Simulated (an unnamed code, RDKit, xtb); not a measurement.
System: 3-methylselanylprop-1-ene, C4H8Se, net charge 0, singlet state. SMILES: C=CC[Se]C

Atoms: C1, C2, C3, Se4, C5, H6, H7, H8, H9, H10, H11, H12, H13. Bonds: C1-C2, C1-H6, C1-H7, C2-C3, C2-H8, C3-Se4, C3-H9, C3-H10, Se4-C5, C5-H11, C5-H12, C5-H13.

Optimised bond lengths (Å) and angles (degrees) at several levels: GFN-FF with xtb; UFF with RDKit; GFN1-xTB with xtb; SVWN5/def2-TZVP with the unnamed code; PBE/def2-TZVP with the unnamed code; r2SCAN/def2-TZVP with the unnamed code; wB97X-V/def2-TZVP with the unnamed code.

| coordinate | GFN-FF | UFF | GFN1-xTB | SVWN5/def2-TZVP | PBE/def2-TZVP | r2SCAN/def2-TZVP | wB97X-V/def2-TZVP |
|---|---|---|---|---|---|---|---|
| C1-C2 | 1.318 | 1.336 | 1.325 | 1.328 | 1.338 | … | 1.327 |
| C1-H6 | 1.072 | 1.086 | 1.083 | 1.096 | 1.093 | … | 1.087 |
| C1-H7 | 1.073 | 1.085 | 1.082 | 1.093 | 1.091 | … | 1.085 |
| C2-C3 | 1.482 | 1.499 | 1.486 | 1.470 | 1.488 | … | 1.495 |
| C2-H8 | 1.080 | 1.086 | 1.087 | 1.098 | 1.095 | … | 1.089 |
| C3-Se4 | 1.929 | 1.952 | 1.967 | 1.956 | 1.993 | … | 1.957 |
| C3-H9 | 1.093 | 1.111 | 1.090 | 1.102 | 1.098 | … | 1.092 |
| C3-H10 | 1.093 | 1.110 | 1.089 | 1.103 | 1.100 | … | 1.094 |
| C2-C1-H6 | 120.8 | 120.9 | 122.2 | 120.9 | 121.4 | … | 121.4 |
| C2-C1-H7 | 122.1 | 120.0 | 121.9 | 121.7 | 121.5 | … | 121.4 |

Problem. Fill in the missing entries.

Solution. 
- C1-C2, r2SCAN/def2-TZVP: 1.330
- C1-H6, r2SCAN/def2-TZVP: 1.086
- C1-H7, r2SCAN/def2-TZVP: 1.083
- C2-C3, r2SCAN/def2-TZVP: 1.484
- C2-H8, r2SCAN/def2-TZVP: 1.088
- C3-Se4, r2SCAN/def2-TZVP: 1.980
- C3-H9, r2SCAN/def2-TZVP: 1.091
- C3-H10, r2SCAN/def2-TZVP: 1.093
- C2-C1-H6, r2SCAN/def2-TZVP: 121.3
- C2-C1-H7, r2SCAN/def2-TZVP: 121.5
